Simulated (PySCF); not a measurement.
Ga(F)2(OH)(AsH3) (AsF2GaH4O), SMILES [AsH3].[OH][Ga]([F])[F] (of its parts, which are bonded in the computed structure), neutral, multiplicity 1.

Geometry: PBE0-D3(BJ)/def2-SVP. One conformer was computed; it need not be the lowest.

The numbers are results of PBE/def2-TZVP (PySCF), not measurements.

The molecule is in vacuum.

Computed frontier levels, gap, dipole moment and polarisability:
```yaml
highest_occupied_level: -7.03 eV
lowest_empty_level: -1.62 eV
orbital_gap: 5.41 eV
dipole_moment: 4.82 D
quadrupole, principal values (traceless, Buckingham form, about the centre of nuclear charge): -9.48, -1.95, 11.43 D·Å
mean_static_polarisability: 62.3 bohr³ (9.23 Å³)
polarisability_principal_values: 55.2, 57.7, 74.1 bohr³
```
